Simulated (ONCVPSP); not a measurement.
PBE ONCV dataset for uranium, scalar-relativistic all-electron reference.

Input for ONCVPSP 4.0.1:

```
# ATOM AND REFERENCE CONFIGURATION
# atsym  z   nc   nv     iexc    psfile
  U 92.00   13    6        4      upf
#
#   n    l    f
    1    0    2.00
    2    0    2.00
    2    1    6.00
    3    0    2.00
    3    1    6.00
    3    2   10.00
    4    0    2.00
    4    1    6.00
    4    2   10.00
    4    3   14.00
    5    0    2.00
    5    1    6.00
    5    2   10.00
    5    3    3.00
    6    0    2.00
    6    1    6.00
    6    2    1.00
    7    0    1.75
    7    1    0.25
#
# PSEUDOPOTENTIAL AND OPTIMIZATION
# lmax
    3
#
#   l,   rc,      ep,       ncon, nbas, qcut
    0    2.80    0.00    5    9    4.80
    1    3.50    0.00    4    7    4.00
    2    4.00    0.00    5    9    3.80
    3    1.35    0.00    3    7    9.40
#
# LOCAL POTENTIAL
# lloc, lpopt,  rc(5),   dvloc0
    3    5    1.35    0.00
#
# VANDERBILT-KLEINMAN-BYLANDER PROJECTORs
# l, nproj, debl
    0    3    0.80
    1    2    0.60
    2    2    3.70
    3    0    3.30
#
# MODEL CORE CHARGE
# icmod, fcfact, rcfact
    0    0.00    0.00
#
# LOG DERIVATIVE ANALYSIS
# epsh1, epsh2, depsh
   -3.00    5.00    0.02
#
# OUTPUT GRID
# rlmax, drl
    6.00    0.01
#
# TEST CONFIGURATIONS
# ncnf
    4
# nvcnf
#   n    l    f
    6
    5    3    3.00
    6    0    2.00
    6    1    6.00
    6    2    1.00
    7    0    2.00
    7    1    0.00
#
    6
    5    3    3.00
    6    0    2.00
    6    1    6.00
    6    2    1.00
    7    0    1.00
    7    1    0.00
#
    6
    5    3    3.00
    6    0    2.00
    6    1    6.00
    6    2    1.00
    7    0    0.00
    7    1    0.00
#
    6
    5    3    3.00
    6    0    2.00
    6    1    5.00
    6    2    1.00
    7    0    2.00
    7    1    0.00
#
```

Command:

```bash
oncvpsp.x < U.dat > U.out
```

Output (shortened: citation, most of the input echo, consistency checks and plot data are left out):

```
ONCVPSP  (Optimized Norm-Conservinng Vanderbilt PSeudopotential)
scalar-relativistic version 4.0.1

#   n    l    f        energy (Ha)
    1    0    2.00    -4.2670107E+03
    2    0    2.00    -7.9782531E+02
    2    1    6.00    -6.6233059E+02
    3    0    2.00    -2.0144602E+02
    3    1    6.00    -1.6385455E+02
    3    2   10.00    -1.3136731E+02
    4    0    2.00    -5.1347261E+01
    4    1    6.00    -3.9075103E+01
    4    2   10.00    -2.6762823E+01
    4    3   14.00    -1.3712571E+01
    5    0    2.00    -1.1416160E+01
    5    1    6.00    -7.6282945E+00
    5    2   10.00    -3.6506118E+00
    5    3    3.00    -1.3594706E-01
    6    0    2.00    -1.7722490E+00
    6    1    6.00    -8.6739756E-01
    6    2    1.00    -9.5849332E-02
    7    0    1.75    -1.6399056E-01
    7    1    0.25    -4.8791317E-02

Reference configufation results
  iterations    26
  all-electron total energy (Ha)   -2.79790328D+04

Begin loop to  construct optimized pseudo wave functions
and semi-local pseudopoentials for all angular momenta

   Wellstate for l =  0  n =  8
     eigenvalue =   0.6360
     asymptotic potential =   1.1360
     half-point radius =  5.2340

Calculating optimized projector #   1

 for l=   0

    Fraction of norm inside rc  0.989551
    Optimizing pswf for qcut=   4.81 a_B^-1,  ecut=  11.55 Ha
    Residual kinetic energy error=  4.14D-06 Ha

    Energy error per electron        Cutoff
         Ha          eV             Ha
         0.01000     0.27211        5.32
         0.00100     0.02721        7.95
         0.00010     0.00272        9.51
         0.00001     0.00027       11.46

Calculating optimized projector #   2

 for l=   0

    Fraction of norm inside rc  0.166156
    Optimizing pswf for qcut=   4.81 a_B^-1,  ecut=  11.55 Ha
    Residual kinetic energy error=  6.64D-06 Ha

    Energy error per electron        Cutoff
         Ha          eV             Ha
         0.01000     0.27211        3.06
         0.00100     0.02721        7.60
         0.00010     0.00272        9.58
         0.00001     0.00027       11.67

Calculating optimized projector #   3

 for l=   0

    Fraction of norm inside rc  0.237069
    Optimizing pswf for qcut=   4.81 a_B^-1,  ecut=  11.55 Ha
    Residual kinetic energy error=  3.08D-05 Ha

    Energy error per electron        Cutoff
         Ha          eV             Ha
         0.01000     0.27211        6.29
         0.00100     0.02721        8.86
         0.00010     0.00272       10.87
         0.00001     0.00027       14.64

Calculating optimized projector #   1

 for l=   1

    Fraction of norm inside rc  0.986031
    Optimizing pswf for qcut=   4.00 a_B^-1,  ecut=   7.98 Ha
    Residual kinetic energy error=  2.08D-07 Ha

    Energy error per electron        Cutoff
         Ha          eV             Ha
         0.01000     0.27211        3.74
         0.00100     0.02721        4.96
         0.00010     0.00272        6.02
         0.00001     0.00027        6.73

Calculating optimized projector #   2

 for l=   1

    Fraction of norm inside rc  0.090385
    Optimizing pswf for qcut=   4.00 a_B^-1,  ecut=   7.98 Ha
    Residual kinetic energy error=  6.69D-08 Ha

    Energy error per electron        Cutoff
         Ha          eV             Ha
         0.01000     0.27211        2.44
         0.00100     0.02721        3.82
         0.00010     0.00272        4.95
         0.00001     0.00027        5.92

   Wellstate for l =  2  n = 11
     eigenvalue =   3.6042
     asymptotic potential =   4.1042
     half-point radius =  6.5793

Calculating optimized projector #   1

 for l=   2

    Fraction of norm inside rc  0.758500
    Optimizing pswf for qcut=   3.81 a_B^-1,  ecut=   7.24 Ha
    Residual kinetic energy error=  5.67D-07 Ha

    Energy error per electron        Cutoff
         Ha          eV             Ha
         0.01000     0.27211        3.28
         0.00100     0.02721        4.56
         0.00010     0.00272        5.49
         0.00001     0.00027        6.48

Calculating optimized projector #   2

 for l=   2

    Fraction of norm inside rc  0.202091
    Optimizing pswf for qcut=   3.81 a_B^-1,  ecut=   7.24 Ha
    Residual kinetic energy error=  2.18D-04 Ha

    Energy error per electron        Cutoff
         Ha          eV             Ha
         0.01000     0.27211        5.47
         0.00100     0.02721        6.12
         0.00010     0.00272        9.88
         0.00001     0.00027       24.50

Calculating optimized projector #   1

 for l=   3

    Fraction of norm inside rc  0.514530
    Optimizing pswf for qcut=   9.41 a_B^-1,  ecut=  44.31 Ha
    Residual kinetic energy error=  4.21D-04 Ha

    Energy error per electron        Cutoff
         Ha          eV             Ha
         0.01000     0.27211       35.11
         0.00100     0.02721       41.79
         0.00010     0.00272      104.96
         0.00001     0.00027      197.59

Construct Vanderbilt / Kleinmman-Bylander projectors

B matrix Hermiticity error, ll=   0
   1   2    1.5586E-04
   1   3   -2.8935E-04
   2   3    3.8844E-05

  Orthonormal projector coefficients  1.5205E+01  2.6976E+00  3.8470E-01

B matrix Hermiticity error, ll=   1
   1   2    3.9445E-05

  Orthonormal projector coefficients  8.8535E+00  4.6437E-01

B matrix Hermiticity error, ll=   2
   1   2    1.6951E-04

  Orthonormal projector coefficients  8.1175E+00  6.1011E-01

Pseudoatom total energy  -51.857517

Diagnostic tests using Vanderbilt-Kleinman-Bylander pseudopotentials
  1 or more projectors used as specified by nproj input data

   l    rcore       rmatch      e in        delta e   norm test  slope test

   0   2.8063497   2.8915565  -1.7722490   0.0000011   1.0001501   1.0001367
   0   2.8063497   2.8915565  -0.1639906   0.0000004   1.0000213   1.0000156
   0   2.8063497   2.8915565   0.6360094   0.0000042   1.0001319   1.0001319

   1   3.5016043   3.6079206  -0.8673976   0.0000049   1.0005392   1.0005379
   1   3.5016043   3.6079206  -0.0487913   0.0000003   1.0000092   1.0000068

   2   4.0180989   4.1400971  -0.0958493  -0.0000001   1.0000127   1.0000148
   2   4.0180989   4.1400971   3.6041507   0.0000050   1.0003592   1.0003592

   3   1.3526584   1.3937280  -0.1359471  -0.0000323   0.9999771   0.9997349

 Testing for bound ghosts
   n   l    E NL Schr. Eq   E Basis Diag.   E Cutoff

       0                       -2.962355     57.30  WARNING - GHOST(-)
   1   0       -1.772248       -1.772014     57.30
   2   0       -0.163990       -0.159288     57.30

       1                       -0.913598     18.41  WARNING - GHOST(-)
   2   1       -0.867393       -0.866303     18.41
   3   1       -0.048791       -0.039921     18.41

   3   2       -0.095849       -0.095661     27.47

 Testing for highly-localized positive-energy ghosts
       l    <radius>/rc     E Basis Diag.   E Cutoff

       2        0.209863        3.982515     27.47  WARNING - GHOST(+)

Test configuration 0

   n   l     f        eae           eps        diff
   1   0  2.0000-4267.01072625
   2   0  2.0000 -797.82531086
   2   1  6.0000 -662.33058764
   3   0  2.0000 -201.44601769
   3   1  6.0000 -163.85454753
   3   2 10.0000 -131.36730552
   4   0  2.0000  -51.34726121
   4   1  6.0000  -39.07510270
   4   2 10.0000  -26.76282347
   4   3 14.0000  -13.71257144
   5   0  2.0000  -11.41616017
   5   1  6.0000   -7.62829448
   5   2 10.0000   -3.65061184
   5   3  3.0000   -0.13594706   -0.13597932   -3.23D-05
   6   0  2.0000   -1.77224904   -1.77224791    1.13D-06
   6   1  6.0000   -0.86739756   -0.86739266    4.90D-06
   6   2  1.0000   -0.09584933   -0.09584942   -9.13D-08
   7   0  1.7500   -0.16399056   -0.16399017    3.92D-07
   7   1  0.2500   -0.04879132   -0.04879103    2.87D-07

    Total energies and differences
      AE_ref= -2.79790328D+04  AE_tst= -2.79790328D+04  dif=  0.00D+00
      PS_ref= -5.18575173D+01  PS_tst= -5.18575173D+01  dif=  4.33D-13
      PSP excitation error= -4.33D-13

Test configuration 1

   n   l     f        eae           eps        diff
   1   0  2.0000-4266.99739060
   2   0  2.0000 -797.81210092
   2   1  6.0000 -662.31737987
   3   0  2.0000 -201.43285150
   3   1  6.0000 -163.84138161
   3   2 10.0000 -131.35414117
   4   0  2.0000  -51.33406810
   4   1  6.0000  -39.06190904
   4   2 10.0000  -26.74963220
   4   3 14.0000  -13.69938642
   5   0  2.0000  -11.40296255
   5   1  6.0000   -7.61509105
   5   2 10.0000   -3.63739644
   5   3  3.0000   -0.12281280   -0.12283928   -2.65D-05
   6   0  2.0000   -1.75877753   -1.75880970   -3.22D-05
   6   1  6.0000   -0.85401921   -0.85405176   -3.26D-05
   6   2  1.0000   -0.08546533   -0.08546230    3.03D-06
   7   0  2.0000   -0.15559177   -0.15558971    2.06D-06

    Total energies and differences
      AE_ref= -2.79790328D+04  AE_tst= -2.79790613D+04  dif= -2.85D-02
      PS_ref= -5.18575173D+01  PS_tst= -5.18860718D+01  dif= -2.86D-02
      PSP excitation error=  1.53D-05

Test configuration 2

   n   l     f        eae           eps        diff
   1   0  2.0000-4267.22104313
   2   0  2.0000 -798.03478132
   2   1  6.0000 -662.54008018
   3   0  2.0000 -201.65515105
   3   1  6.0000 -164.06368288
   3   2 10.0000 -131.57642469
   4   0  2.0000  -51.55645930
   4   1  6.0000  -39.28430099
   4   2 10.0000  -26.97200460
   4   3 14.0000  -13.92171809
   5   0  2.0000  -11.62527633
   5   1  6.0000   -7.83744214
   5   2 10.0000   -3.85978547
   5   3  3.0000   -0.34461621   -0.34579551   -1.18D-03
   6   0  2.0000   -1.98209116   -1.98288516   -7.94D-04
   6   1  6.0000   -1.07717929   -1.07719558   -1.63D-05
   6   2  1.0000   -0.28935521   -0.28907316    2.82D-04
   7   0  1.0000   -0.34140755   -0.34143704   -2.95D-05

    Total energies and differences
      AE_ref= -2.79790328D+04  AE_tst= -2.79788149D+04  dif=  2.18D-01
      PS_ref= -5.18575173D+01  PS_tst= -5.16394588D+01  dif=  2.18D-01
      PSP excitation error= -1.42D-04

Test configuration 3

   n   l     f        eae           eps        diff
   1   0  2.0000-4267.48099150
   2   0  2.0000 -798.29341720
   2   1  6.0000 -662.79873955
   3   0  2.0000 -201.91315867
   3   1  6.0000 -164.32168918
   3   2 10.0000 -131.83442462
   4   0  2.0000  -51.81452513
   4   1  6.0000  -39.54235726
   4   2 10.0000  -27.23002865
   4   3 14.0000  -14.17967858
   5   0  2.0000  -11.88304480
   5   1  6.0000   -8.09520317
   5   2 10.0000   -4.11751043
   5   3  3.0000   -0.60026365   -0.60215849   -1.89D-03
   6   0  2.0000   -2.24016461   -2.24140713   -1.24D-03
   6   1  6.0000   -1.33317638   -1.33320782   -3.14D-05
   6   2  1.0000   -0.52111479   -0.52055857    5.56D-04

    Total energies and differences
      AE_ref= -2.79790328D+04  AE_tst= -2.79783721D+04  dif=  6.61D-01
      PS_ref= -5.18575173D+01  PS_tst= -5.11964577D+01  dif=  6.61D-01
      PSP excitation error= -3.89D-04

Test configuration 4

   n   l     f        eae           eps        diff
   1   0  2.0000-4267.37777630
   2   0  2.0000 -798.18628634
   2   1  6.0000 -662.69198828
   3   0  2.0000 -201.80270169
   3   1  6.0000 -164.21125251
   3   2 10.0000 -131.72405065
   4   0  2.0000  -51.70345272
   4   1  6.0000  -39.43125890
   4   2 10.0000  -27.11883615
   4   3 14.0000  -14.06822462
   5   0  2.0000  -11.77006880
   5   1  6.0000   -7.98232059
   5   2 10.0000   -4.00425885
   5   3  3.0000   -0.47061972   -0.47564847   -5.03D-03
   6   0  2.0000   -2.10977839   -2.11539648   -5.62D-03
   6   1  5.0000   -1.18631299   -1.19058935   -4.28D-03
   6   2  1.0000   -0.35562522   -0.35524729    3.78D-04
   7   0  2.0000   -0.38492117   -0.38505084   -1.30D-04

    Total energies and differences
      AE_ref= -2.79790328D+04  AE_tst= -2.79780475D+04  dif=  9.85D-01
      PS_ref= -5.18575173D+01  PS_tst= -5.08689167D+01  dif=  9.89D-01
      PSP excitation error= -3.28D-03
```

Note: ghosts flagged at negative energy: s at -80.6 eV, p at -24.9 eV; GHOST(+) flagged for d at 108.4 eV. A true bound ghost makes a file unfit for plane-wave use.

The run took about 8.9 s on one core of a shared server CPU.
